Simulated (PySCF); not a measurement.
4,4-difluoro-1,3-dioxolane (C3H4F2O2), SMILES O1CC(OC1)(F)F.

Geometry optimised at PBE0-D3(BJ)/def2-SVP. The values are those of a single conformer.

Two levels are set side by side: TDDFT-PBE/def2-SVPD (PySCF) and TDDFT-PBE0/def2-SVPD (PySCF). Vertical, same geometry. The lowest singlet is HOMO→LUMO 100 % with PBE and HOMO→LUMO 92 % with the other functional; states are paired by order. Differences are taken from unrounded values.

| quantity | TDDFT-PBE0 |
|---|---|
| lowest singlet excitation (eV) | 7.85 |
| lowest triplet excitation (TDA) (eV) | 7.60 |

Task: What does TDDFT-PBE give, and how far is it from TDDFT-PBE0? (An estimate is asked for; the answer gives what the named calculation found.)

Result: 
```json
[
 {"quantity": "lowest singlet excitation (eV)", "TDDFT-PBE": "6.89", "TDDFT-PBE minus TDDFT-PBE0": "-0.96"},
 {"quantity": "lowest triplet excitation (TDA) (eV)", "TDDFT-PBE": "6.72", "TDDFT-PBE minus TDDFT-PBE0": "-0.88"}
]
```

Functionals without exact exchange tend to place singlet excitations lower, as here. Differences between two approximate levels are no errors against the true value.

Rough cost on one machine, each run with all the roots and properties that it gave: TDDFT-PBE0 against TDDFT-PBE about 4 times.
